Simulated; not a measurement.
Values are calculated unless marked as measured or tabulated.
Effect of the nuclear size on the hassium ion Hs+, [Rn] 5f14 6d5 7s2. Level of theory: Dirac Kohn-Sham, exchange-only LDA, spin-unpolarised, spherical densities, finite nucleus; open shells are shared between the two j in proportion to 2j + 1; Fermi nuclear charge, rms radius 5.97 fm (a radial shooting solver on a logarithmic mesh with Libxc functionals). The rms radius is varied about that value; shifts are against it.

rms radius (fm),total energy shift (eV),density at nucleus (e/bohr^3),1s1/2 shift (meV),2s1/2 shift (meV),6s1/2 shift (meV),6p1/2 shift (meV),7s1/2 shift (meV),6d5/2 shift (meV),7p1/2 (empty) shift (meV)
5.3043,-370,2.703e+07,-135000,-27300,-119,-9.67,-12.7,5.72,0.955
5.6146,-198,2.577e+07,-71900,-14600,-63.4,-5.18,-6.78,3.06,0.509
5.9666,0,2.448e+07,0.000,0.000,0.000,0.000,0.000,0.000,0.000
6.1575,108,2.384e+07,39300,7960,34.6,2.84,3.70,-1.67,-0.277
7.0883,642,2.117e+07,234000,47300,206,17.0,22.0,-9.93,-1.64

Slopes of the eigenvalues against <r^2> in GHz/fm^2, as finite differences over the two radii next to the reference (eigenvalue slopes, not the field-shift constants of lines): 1s1/2 4200000, 2s1/2 852000, 6s1/2 3710, 6p1/2 303, 7s1/2 396, 6d5/2 -179, 7p1/2 (empty) -29.7.

Run times: 5 timed runs behind this took 0.23 s of wall time each, on one thread (processor not recorded).
